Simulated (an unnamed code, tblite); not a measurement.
Forces on ZnMe(iPr) (C₄H₁₀Zn) at its PBE-D4/def2-SVP geometry. Total charge 0; singlet.

The xTB rows come from tblite. Another isomer (singlet) lies 0.11 eV lower at PBE0-D4/def2-TZVP; other spin states weren't run for this one.

GFN1-xTB (tblite), largest force 1.41 eV/Å:

```xyz
15
positions Å, forces eV/Å
C    -1.430    1.475   -2.286   -0.639    0.810   -0.955
C     0.359   -0.775    0.387    0.258   -0.662    0.232
C    -0.432   -0.832    1.702   -0.098   -0.057    0.821
C     1.812   -0.337    0.619    0.693    0.118    0.439
Zn   -0.540    0.357   -0.956   -0.039    0.044   -0.060
H    -0.834    1.544   -3.220   -0.361    0.033    0.403
H    -1.582    2.508   -1.910    0.021   -0.463   -0.281
H    -2.427    1.067   -2.555    0.461    0.278    0.060
H     0.373   -1.801   -0.051    0.130    0.213    0.367
H    -1.467   -1.208    1.562    0.534    0.153   -0.092
H    -0.510    0.166    2.186    0.082   -0.457   -0.302
H     0.059   -1.503    2.447   -0.202    0.285   -0.422
H     2.329   -1.002    1.352   -0.302    0.263   -0.373
H     2.416   -0.351   -0.312   -0.422   -0.058    0.369
H     1.876    0.693    1.034   -0.117   -0.501   -0.206
```

GFN2-xTB (tblite), largest force 1.34 eV/Å:

```
C -0.609 0.771 -0.911
C 0.217 -0.636 0.159
C -0.106 -0.027 0.675
C 0.578 0.124 0.345
Zn 0.052 -0.008 0.105
H -0.492 0.049 0.537
H 0.027 -0.618 -0.378
H 0.618 0.381 0.074
H 0.158 0.318 0.472
H 0.619 0.185 -0.060
H 0.105 -0.543 -0.352
H -0.216 0.342 -0.480
H -0.358 0.311 -0.412
H -0.456 -0.052 0.460
H -0.137 -0.596 -0.235
```

PBE-D4/def2-TZVP (unnamed code), largest force 0.35 eV/Å:

```
C -0.157 0.203 -0.233
C 0.006 -0.222 -0.089
C -0.129 -0.005 0.284
C 0.288 0.087 0.083
Zn -0.032 0.015 -0.058
H -0.145 -0.032 0.263
H 0.050 -0.284 -0.084
H 0.274 0.093 0.089
H 0.000 0.262 0.121
H 0.277 0.101 0.023
H 0.024 -0.258 -0.143
H -0.101 0.159 -0.202
H -0.150 0.149 -0.179
H -0.172 0.002 0.241
H -0.033 -0.270 -0.116
```

Wall-clock times with 15 atoms in the input: PBE-D4/def2-TZVP single point in the unnamed code, 2.4 s on 4 threads, on AMD EPYC 7B13. The hosts were shared, and the unnamed code was a development build.
